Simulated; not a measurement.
Q: All-electron calculation, Dirac Kohn-Sham, PBE, spin-unpolarised, spherical densities, finite nucleus; open shells fill j = l - 1/2 first; Fermi nuclear charge, rms radius of each element as measured or else 0.836 A^(1/3) + 0.57 fm. Program: a radial shooting solver on a logarithmic mesh with Libxc functionals. Each species is in its NIST ground configuration. Rank Ta4+, Nb4+, V4+, Db4+ by radius at which the density is 0.001 e/bohr^3 (bohr), largest first.

A: Db4+ 3.25, Ta4+ 3.06, Nb4+ 3.00, V4+ 2.54.

Cost: 8 timed runs behind this took 0.05 to 0.21 s of wall time each (median 0.12 s), on one thread (processor not recorded).
